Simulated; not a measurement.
Cm4+, configuration [Rn] 5f6 (the NIST ground configuration). Method: Dirac Kohn-Sham, LB94 model potential, spin-unpolarised, spherical densities, finite nucleus; open shells fill j = l - 1/2 first; Fermi nuclear charge, rms radius 5.8153 fm; computed with a radial shooting solver on a logarithmic mesh with Libxc functionals.

Radial electron density D(r) = 4 pi r^2 rho(r):

r (bohr),D(r) (e/bohr)
0.00126,38.54
0.001455,45.66
0.001681,53.77
0.001956,63.41
0.002259,73.52
0.002609,84.47
0.003014,96.04
0.003508,108.5
0.004052,120.2
0.004679,131.1
0.005447,140.9
0.006291,147.9
0.007265,152.1
0.008391,153.0
0.009768,150.5
0.01128,145.7
0.01303,139.8
0.01517,134.8
0.01752,133.5
0.02023,137.5
0.02336,147.2
0.0272,162.1
0.03141,176.5
0.03628,186.3
0.04223,187.0
0.04877,178.0
0.05632,164.2
0.06505,153.9
0.07573,154.8
0.08746,166.9
0.101,180.9
0.1176,182.8
0.1358,165.9
0.1568,139.0
0.1811,119.4
0.2108,118.9
0.2435,130.5
0.2812,134.7
0.3274,118.3
0.3781,89.25
0.4366,63.14
0.5043,49.60
0.5871,45.49
0.678,42.47
0.783,36.12
0.9115,27.62
1.053,20.84
1.216,16.02
1.404,12.25
1.635,8.549
1.888,5.330
2.18,2.809
2.538,1.150
2.931,0.3886
3.385,0.1004
3.909,0.01913
4.551,0.002276
5.256,0.0002020

D(r) has 4 maxima, at r = 0.00813, 0.0396, 0.111, 0.272 bohr, and minima at 0.0170, 0.0693, 0.196 bohr, inside which lie 2.10, 10.82, 30.36 electrons.

The run behind this needed 0.25 s on one thread (processor not recorded).
